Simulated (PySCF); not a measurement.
A mixed set of molecules. Computed with TDDFT B3LYP/def2-SVPD, vertical, gas phase, core orbitals frozen in the response (PySCF 2.14.0, density-fitted response routines). Geometries: GFN2-xTB; one conformer of each isolated species. Triplets are in the Tamm–Dancoff approximation. Ions are computed without counter-ions or solvent.

Task: Rank by computed HOMO–LUMO gap, lowest first.
A. `C1[C@H](C=O)[SiH2]CO1`
B. `c1ncc([SiH3])pc1`
C. `N#C/C=C\N`
D. `C[C+]1OC[C@H](F)O1`
E. `N(c1ccccc1)=S=O`

Result: E (3.95 eV), B (4.76 eV), C (5.59 eV), A (5.95 eV), D (7.90 eV).

| SMILES | gap (eV) | LUMO (eV) | first f ≥ 0.01 (nm) | S1 (eV) | α (au) | S1 mainly |
| --- | --- | --- | --- | --- | --- | --- |
| O=S=Nc1ccccc1 | 3.95 | -3.07 | 319 | 3.63 | 109.0 | H-2→L (99%) |
| [SiH3]c1cnccp1 | 4.76 | -2.41 | 262 | 3.65 | 102.8 | H→L (99%) |
| N#C/C=C\N | 5.59 | -0.96 | 224 | 5.42 | 51.8 | H→L+1 (94%) |
| O=C[C@H]1COC[SiH2]1 | 5.95 | -1.20 | 226 | 4.26 | 79.9 | H→L (86%) |
| C[C+]1OC[C@H](F)O1 | 7.90 | -7.46 | 168 | 6.80 | 49.4 | H→L (92%) |

H and L stand for HOMO and LUMO.

Timing: 5 timed runs behind this (TDDFT B3LYP/def2-SVPD; inputs of 9 to 15 atoms) needed 9.3 to 47 s of wall time each (median 26 s), on one thread of Arm Neoverse N1 or Intel Xeon 6975P-C (where recorded). Some hosts were shared with other jobs.
